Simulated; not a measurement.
Results of a calculation; reference values are marked as such.
Species: At12+. Configuration: [Xe] 4f14 5d5.

Level of theory: scalar-relativistic Kohn-Sham, LB94 model potential, spin-polarised, spherical densities, finite nucleus; open shells are filled with parallel spins first (spin-orbit coupling, left out, can overturn this in heavy ions); Fermi nuclear charge, rms radius 5.5391 fm (a radial shooting solver on a logarithmic mesh with Libxc functionals).

Energy parts (Ry):
| part | energy |
|---|---|
| kinetic | 52231.5387 |
| electron-nucleus | -113330.4729 |
| Hartree | 16271.2316 |
(The LB94 potential has no energy functional, so no total or exchange-correlation energy is given.)

Orbitals (lengths in bohr, moments of r in powers of bohr):
orbital,occ.,eigenvalue (Ry),<r^2>
1s up,1,-7084.208,0.0003244
1s down,1,-7084.211,0.0003244
2s up,1,-1299.378,0.004894
2s down,1,-1299.358,0.004894
2p up,3,-1108.479,0.004220
2p down,3,-1108.465,0.004220
3s up,1,-329.9146,0.03139
3s down,1,-329.8923,0.03139
3p up,3,-275.7249,0.03278
3p down,3,-275.7013,0.03278
3d up,5,-222.8180,0.02716
3d down,5,-222.7755,0.02717
4s up,1,-90.01821,0.1487
4s down,1,-89.95792,0.1489
4p up,3,-72.30912,0.1708
4p down,3,-72.26397,0.1711
4d up,5,-52.50685,0.1888
4d down,5,-52.47631,0.1892
4f up,7,-30.81960,0.2011
4f down,7,-30.80513,0.2016
5s up,1,-29.35766,0.6604
5s down,1,-29.37096,0.6549
5p up,3,-23.96077,0.8233
5p down,3,-23.91888,0.8150
5d up,5,-17.75206,1.115
5d down,0,-17.64832,1.104
6s up,0,-14.09231,2.372
6s down,0,-13.96438,2.389
6p up,0,-12.13383,2.911
6p down,0,-12.03366,2.938

The highest occupied level is 5d up at -241.53 eV. The spin density at the nucleus is -30.35 e/bohr^3 (1s 1.21, 2s -13.17, 3s 13.54, 4s 14.42, 5s -46.35). For comparison, the ionisation energy in NIST's Atomic Spectra Database is 236 eV (theoretical). In exact Kohn-Sham theory the highest level is minus the ionisation energy, but local and semilocal functionals leave it too shallow, through self-interaction and a potential that decays too fast; potentials with the right tail come closer.

Run time: the calculation behind this took 0.26 s (wall time) on one thread (processor not recorded).
